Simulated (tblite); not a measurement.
Start geometry of `N#Cc1[c]ccc(N)c1` [radical] from a force field or distance geometry (Å):
```
atom  x, y, z in Å
N1     3.985   -0.677    0.410
C2     2.876   -0.313    0.253
C3     1.537    0.102    0.088
C4     1.265    1.451   -0.207
C5    -0.048    1.868   -0.366
C6    -1.102    0.954   -0.269
C7    -0.847   -0.388    0.011
N8    -1.884   -1.286    0.128
C9     0.478   -0.812    0.193
H10   -0.254    2.913   -0.589
H11   -2.120    1.303   -0.407
H12   -1.723   -2.271    0.322
H13   -2.852   -0.991    0.000
H14    0.689   -1.854    0.411
```

Task: What comes out of this run: GFN2-xTB geometry optimisation, gas phase in tblite?

Result: 
```
atom  x, y, z in Å
N1     3.9377   -0.7025    0.3845
C2     2.8609   -0.3340    0.2479
C3     1.5295    0.1080    0.0808
C4     1.2153    1.4120   -0.2133
C5    -0.0557    1.8695   -0.3843
C6    -1.1002    0.9623   -0.2448
C7    -0.8420   -0.3790    0.0581
N8    -1.8848   -1.2557    0.2672
C9     0.4748   -0.8050    0.2169
H10   -0.2613    2.9022   -0.6204
H11   -2.1212    1.2948   -0.3662
H12   -1.6695   -2.2379    0.2176
H13   -2.7786   -0.9980   -0.1176
H14    0.6944   -1.8370    0.4514
```

The energy falls by 15.6 kJ/mol over 51 L-BFGS steps, the largest force on an atom goes from 3.48 to 0.007 eV/Å, and the atoms move by 0.071 Å rms after alignment. The bond that changes most is C3–C4 (ends: carbon bonded to 3 C; carbon bonded to 2 C), which shortens by 0.034 Å. Bonds longer at the end by more than 0.005 Å: 0 of 14; shorter: 8. Among the angles that change most is C7–N8–H12, from 121.9° to 116.8°. Among the dihedrals that turn most is C6–C7–N8–H13, from 1° to 21°. Rotational constants go from 3525, 1209, 900.2 to 3548, 1231, 914.3 MHz. The orientation of the end geometry is arbitrary; only internal coordinates are fixed.

Hardware: INTEL XEON PLATINUM 8581C at 2.10 GHz, one thread, no GPU, on a shared host. Cost: 0.3 s wall.

Its GFN2-xTB frequencies are all real (lowest 120 cm⁻¹).

These are computed values.

Hardware for the timed run behind this: one thread of Intel Xeon Platinum 8581C. The machine was shared with other jobs.
